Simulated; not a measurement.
Consider the ligand exchange at the Si–S bond: `C=C[SiH2]S[SiH](Cl)Cl` + `N[SiH](Cl)Cl` → `C=C[SiH2]N[SiH](Cl)Cl` + `S[SiH](Cl)Cl`.

Program: an electronic-structure code. Geometries: PBE0-D4/def2-TZVP. ΔE: electronic, gas phase. CCSD(T)/CBS adds triple-zeta CCSD(T) − MP2 to the extrapolated MP2 energy (def2 sets, frozen cores). DFT in def2-TZVPP. Each species was taken in one conformer, which may not be the lowest.

`C=C[SiH2]S[SiH](Cl)Cl`:

Z-matrix (Å, degrees):
```
Si
C 1 1.848
S 1 2.160 2 112.5
H 1 1.483 2 109.4 3 -122.8
H 1 1.484 2 112.5 3 114.0
C 2 1.330 1 121.6 3 120.0
H 2 1.088 1 119.4 3 -59.6
Si 3 2.105 1 102.1 2 -51.2
H 6 1.086 2 121.7 1 -0.7
H 6 1.086 2 122.1 1 179.8
Cl 8 2.046 3 112.3 1 -43.0
Cl 8 2.044 3 112.6 1 78.8
H 8 1.473 3 107.8 1 -162.5
```

`N[SiH](Cl)Cl`:

Z-matrix (Å, degrees):
```
Si
Cl 1 2.041
Cl 1 2.056 2 107.0
N 1 1.692 2 107.5 3 124.1
H 1 1.472 2 110.9 3 -115.5
H 4 1.007 1 120.6 2 -43.0
H 4 1.008 1 120.1 2 169.5
```

`C=C[SiH2]N[SiH](Cl)Cl`:

Z-matrix (Å, degrees):
```
Si
C 1 1.855
N 1 1.742 2 112.3
H 1 1.484 2 109.8 3 -122.8
H 1 1.488 2 110.2 3 117.6
C 2 1.330 1 123.6 3 -2.3
H 2 1.090 1 118.1 3 177.3
Si 3 1.696 1 131.0 2 -74.1
H 3 1.012 1 114.1 2 100.7
H 6 1.086 2 121.8 1 -0.2
H 6 1.086 2 122.1 1 179.6
Cl 8 2.053 3 111.4 1 116.4
Cl 8 2.038 3 107.7 1 -3.3
H 8 1.474 3 114.0 1 -124.3
```

`S[SiH](Cl)Cl`:

Z-matrix (Å, degrees):
```
Si
Cl 1 2.036
Cl 1 2.042 2 110.0
S 1 2.113 2 105.8 3 121.1
H 1 1.474 2 109.1 3 -116.8
H 4 1.346 1 92.9 2 -178.6
```

(1) Is it downhill or uphill in electronic energy at CCSD(T)/CBS, and by how much? (An estimate is asked.)

(2) What do these levels give: PBE-D4, r2SCAN-D4, PBE0-D4, B2PLYP, PBE, r2SCAN, HF/def2-TZVPP, MP2/def2-TZVPP, CCSD(T)/def2-TZVPP, MP2/def2-QZVPP, HF/CBS(def2), MP2/CBS(def2)? (Best estimate.)

Largest T1 diagnostic among the species: 0.011.

## Answers

(1) The calculation gave: Uphill: ΔE = +0.12 eV.

(2) The program gave: PBE-D4 0.21, r2SCAN-D4 0.15, PBE0-D4 0.19, B2PLYP 0.10, PBE 0.19, r2SCAN 0.15, HF/def2-TZVPP 0.01, MP2/def2-TZVPP 0.14, CCSD(T)/def2-TZVPP 0.08, MP2/def2-QZVPP 0.16, HF/CBS(def2) 0.00, MP2/CBS(def2) 0.18 eV.

In def2-TZVPP, CCSD(T) changes the Hartree–Fock value by +0.07 eV (the triples alone add +0.03 eV) and MP2 changes it by +0.13 eV. The D4 term adds +0.04 eV with B3LYP and +0.02 eV with PBE0; it sums over pairs of atoms, weighted by their polarisabilities, and B3LYP, whose exchange is more repulsive, gets the larger term.

B3LYP here is the variant with VWN-RPA as its local correlation; programs differ in this.

Wall-clock times of runs on species here (6 to 14 atoms): PBE-D4/def2-TZVPP single point (4 runs), 2 to 6 s each on 2 threads, plus one NVIDIA H100 GPU for 2 of the runs; r2SCAN-D4/def2-TZVPP single point (4 runs), 3.8 to 6.5 s each on 2 threads, plus one NVIDIA H100 GPU for 2 of the runs; MP2/def2-QZVPP single point (4 runs), 3.9 to 14 s each on 2 threads, plus one NVIDIA H100 GPU for 2 of the runs; PBE0-D4/def2-TZVP vibrational analysis (2 runs), 68 to 90 s each on 2 threads. The processor was AMD EPYC 7R13 (where recorded). Some hosts and some GPUs were shared, so the times are rough. The program was a development build.
